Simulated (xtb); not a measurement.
xtb was given this input:
```
$ xtb mol.xyz --gfn 1 --chrg 1 --uhf 1 --json

# file mol.xyz
2

Se    -0.00000000    -0.00000000    -1.08303360
Se     0.00000000     0.00000000     1.08303360
```

Question: What does this run give for the total energy, partial charges in atom order?

Answer: 
The total energy is -6.122257 Ha and the partial charges in atom order is Se1 0.50, Se2 0.50.
